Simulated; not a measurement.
`F[SiH]1BCO1` + H₂ → `B1CO[SiH2]1` + H–F at 400 K and 1 bar (hydrogenolysis of the Si–F bond).

Isolated molecules relaxed with PBE0-D4/def2-TZVP; ΔE leaves out vibrations. CBS: MP2 limit from def2 TZ/QZ plus the TZ coupled-cluster correction, frozen cores. This one scheme is used for every species.

```
      species  CCSD(T)/CBS energy (Eh)  H − E (kJ/mol)  S (J/(mol·K))
`F[SiH]1BCO1`               -529.33896           171.9          343.6
           H₂                 -1.17544            38.0          139.0
`B1CO[SiH2]1`               -430.06961           181.1          320.7
          H–F               -100.39570            36.5          182.2
```

H − E and S are ideal-gas, rigid-rotor, harmonic terms from PBE0-D4/def2-TZVP, for one conformer and one mirror image of each species. For small species the MP2-based limit differs from directly extrapolated CCSD(T) by up to some mEh (0.8 for H₂); such offsets cancel only in part. 1 Eh = 2625.50 kJ/mol, R = 8.31446 J/(mol·K).

**Question.** By hand: ΔE, ΔH, ΔS and ΔG.

**Answer.** ΔE = (-430.06961) + (-100.39570) − (-529.33896) − (-1.17544) = 0.04909 Eh = 128.9 kJ/mol. Δ(H − E) = 181.1 + 36.5 − 171.9 − 38.0 = 7.7, so ΔH = 136.6 kJ/mol. ΔS = 320.7 + 182.2 − 343.6 − 139.0 = 20.3 J/(mol·K). ΔG = 136.6 − 400 × (20.3)/1000 = 128.5 kJ/mol.

**Question.** By hand: the equilibrium constant, and the temperature at which ΔG would vanish if ΔH and ΔS stayed fixed.

**Answer.** log₁₀ K = −ΔG/(RT ln 10) = -16.8. ΔG = 0 at ΔH/ΔS = 6729 K, far beyond where these terms or the molecules hold.

ΔH outweighs TΔS. A doubt of 5 kJ/mol in ΔE shifts log₁₀ K by 0.7 here. Other conformers and mirror images would add mixing entropy, several J/(mol·K) or more a flexible species. These are equilibria of isolated gas molecules and say nothing of rates. Largest T1 diagnostic: 0.013 (customary marks: 0.02 for closed shells, 0.045 for open ones).

Wall-clock times of runs on species here (2 to 9 atoms): PBE0-D4/def2-TZVP relaxation (4 runs), 0.15 to 26 s each; PBE0-D4/def2-TZVP vibrational analysis (4 runs), 0.15 s to 2 min each. They ran on 2 threads of Arm Neoverse V1 or Intel Xeon 6975P-C (where recorded). Some hosts were shared, and the program was a development build.
